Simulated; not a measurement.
Values are calculated unless marked as measured or tabulated.
Question: All-electron atom: Rn4+ in [Hg] 6p2. Code: a radial shooting solver on a logarithmic mesh with Libxc functionals. Model: scalar-relativistic Kohn-Sham, PBEsol, spin-polarised, spherical densities, finite nucleus; open shells are filled with parallel spins first (spin-orbit coupling, left out, can overturn this in heavy ions); Fermi nuclear charge, rms radius 5.6915 fm. Some entries of the table are withheld. Estimate them.

| orbital | occ. | eigenvalue (hartree) | <r> (bohr) | <1/r> (bohr^-1) |
|---|---|---|---|---|
| 1s up | 1 | -3622.143 | 0.01505 | 109.2 |
| 1s down | 1 | -3622.140 | 0.01505 | 109.2 |
| 2s up | 1 | -660.9955 | 0.06327 | 25.69 |
| 2s down | 1 | -660.9945 | 0.06327 | 25.69 |
| 2p up | 3 | -561.0778 | 0.05801 | 22.18 |
| 2p down | 3 | -561.0761 | 0.05801 | 22.18 |
| 3s up | 1 | -163.3314 | 0.1632 | 9.512 |
| 3s down | 1 | -163.3300 | 0.1632 | 9.512 |
| 3p up | 3 | -135.0633 | 0.1660 | 8.504 |
| 3p down | 3 | -135.0618 | 0.1660 | 8.504 |
| 3d up | 5 | -107.8970 | 0.1506 | 7.948 |
| 3d down | 5 | -107.8955 | 0.1506 | 7.948 |
| 4s up | 1 | -40.15088 | 0.3568 | 4.123 |
| 4s down | 1 | -40.14864 | 0.3568 | 4.123 |
| 4p up | 3 | -30.88984 | 0.3818 | 3.679 |
| 4p down | 3 | -30.88743 | 0.3817 | 3.679 |
| 4d up | 5 | -20.69464 | 0.3988 | 3.317 |
| 4d down | 5 | -20.69196 | 0.3988 | 3.318 |
| 4f up | 7 | -9.57995 | 0.4071 | 2.952 |
| 4f down | 7 | -9.57702 | 0.4070 | 2.952 |
| 5s up | 1 | -9.00760 | 0.7684 | 1.793 |
| 5s down | 1 | -9.00141 | 0.7683 | 1.793 |
| 5p up | 3 | (1) | 0.8696 | 1.546 |
| 5p down | 3 | (2) | 0.8689 | 1.547 |
| 5d up | 5 | -3.29171 | 1.068 | 1.229 |
| 5d down | 5 | -3.27750 | 1.062 | 1.234 |
| 6s up | 1 | -2.30622 | 1.747 | 0.7417 |
| 6s down | 1 | -2.24175 | 1.734 | 0.7502 |
| 6p up | 2 | -1.67816 | 2.080 | 0.6135 |
| 6p down | 0 | -1.60290 | 2.082 | 0.6152 |

Answer: 
(1) 5p up eigenvalue (hartree): -6.29642
(2) 5p down eigenvalue (hartree): -6.28984

Time and hardware: the calculation behind this took 0.28 s on one thread (processor not recorded).
